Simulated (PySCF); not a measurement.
# Computed properties of B(H)3(SH2) (BH₅S), SMILES B.S (of its parts, which are bonded in the computed structure), neutral, multiplicity 1

B(H)3(SH2) (BH₅S), SMILES B.S (of its parts, which are bonded in the computed structure), neutral, multiplicity 1. Coordinates come from a PBE0-D3(BJ)/def2-TZVP optimisation. Other conformers were not sampled. All values are computed for the isolated molecule unless a solvent is named; none is compared with measurement here.

**Structure.** The optimised structure has Cs symmetry. All 15 harmonic modes at PBE0-D3(BJ)/def2-TZVP (PySCF) are real, so it is a minimum.

**Vibrations.** The strongest infrared lines (harmonic, unscaled, degenerate partners summed) lie at 1103 cm⁻¹ (155 km/mol, H 87 %, B 12 %), 2581 cm⁻¹ (132 km/mol, H 89 %, B 11 %), 2551 cm⁻¹ (116 km/mol, H 89 %, B 11 %). The softest mode is at 248 cm⁻¹ and the zero-point energy is 30.2 kcal/mol.

**Electronic structure.** PBE0/def2-TZVPD (PySCF) places the frontier levels at -8.37 and -0.61 eV, a gap of 7.76 eV, and gives a dipole moment of 3.79 D and a mean polarisability of 42.9 bohr³.

**Excitations.** TDDFT-PBE0/def2-TZVPD (PySCF) has S1 at 6.56 eV (189 nm, f = 0.004, weak); the most intense of the 10 singlets computed lies at 7.53 eV (f = 0.09). T1 (TDA) is at 6.05 eV. No vertical singlet excitation falls in the visible range (under 3.1 eV).

**NMR.** GIAO shifts at B3LYP/pcSseg-2 (PySCF) (non-relativistic, atoms alike by connectivity averaged): ¹H from 2.1 to 3.2 ppm against TMS; ¹¹B at -41.5 ppm against BF3.
